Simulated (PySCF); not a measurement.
Species: Hf(C5H4Me)F3, C6H7F3Hf (singlet state).
Structure used (PBE0-D3(BJ)/def2-SVP), in Å, numbered top down from 1:
```xyz
17
C6H7F3Hf angstrom
Hf    -0.2483   -0.5014   -1.5536
C      0.3336    0.5331    0.6699
C      1.2169    1.7400    0.7064
C     -1.0835    0.5221    0.5768
C     -1.5267   -0.8246    0.5745
C     -0.3852   -1.6578    0.6671
C      0.7579   -0.8228    0.7219
H      2.1872    1.5419    0.2284
H      1.4141    2.0419    1.7477
H      0.7512    2.5954    0.1963
H     -1.7198    1.4037    0.4984
H     -2.5605   -1.1617    0.4941
H     -0.3880   -2.7478    0.6697
H      1.7945   -1.1570    0.7728
F      1.5743   -0.4914   -2.1669
F     -1.0728    1.0241   -2.3851
F     -1.0735   -2.0384   -2.3581
```

Probes without a nucleus sit at each ring's centroid and 1 Å off its mean plane on both sides; NICS is minus the shielding there, NICSzz its component along the normal. Level: GIAO KT2/pcSseg-1 (def2-TZVP on Hf) (PySCF, non-relativistic apart from core potentials, gas phase) on the PBE0-D3(BJ)/def2-SVP geometry, one conformer. Atoms past krypton carry core potentials. Spin–orbit coupling is left out although an atom past zinc is present.

Ring bond lengths (Å): C2–C4 1.420, C4–C5 1.418, C5–C6 1.416, C6–C7 1.417, C7–C2 1.422.

Q: What do the NICS probes read (ppm)?

A: 
```csv
ring,type,NICS(0),"NICS(1), two faces","NICS(1)zz, two faces",rms pucker (Å),"centre to ring atoms, mean (Å)"
C2–C4–C5–C6–C7,5-membered carbocycle,-15.3,-10.3 / -22.1,-28.4 / -36.4,0.00,1.21
```

Q: What do they say, and how far can they be read as aromaticity?

A: 
- C2–C4–C5–C6–C7: mean NICS(1)zz -32.4 ppm, shielded. C2, C4, C5, C6, C7 have four or more neighbours, and the NICS criterion for π rings isn't applied. The two faces differ by 8.0 ppm, so no symmetry operation interchanges them.

Q: What is the mean of the two in-plane components of NICS at the second NICS(1) probe listed for ring C2–C4–C5–C6–C7, 1 Å off the ring?

A: The isotropic value is a third of the trace: (3 × -22.1 − (-36.4))/2 = -15.0 ppm.

Q: How do the values depend on the level or the medium?

A: 
```csv
level,"NICS(0), C2–C4–C5–C6–C7","mean NICS(1)zz, C2–C4–C5–C6–C7"
"KT2/pcSseg-1 (def2-TZVP on Hf), gas",-15.3,-32.4
"PBE0/pcSseg-1 (def2-TZVP on Hf), gas",-15.6,-34.8
```

The geometry is the same throughout.

Wall-clock times with 17 atoms in the input: PBE0/pcSseg-1 Hf:def2-TZVP NMR shielding, 2.7 min; KT2/pcSseg-1 Hf:def2-TZVP NMR shielding, 3 min. They ran on one thread of Intel Xeon at 2.5 GHz. Each time covers all that its run computed. The hosts were shared with other jobs.
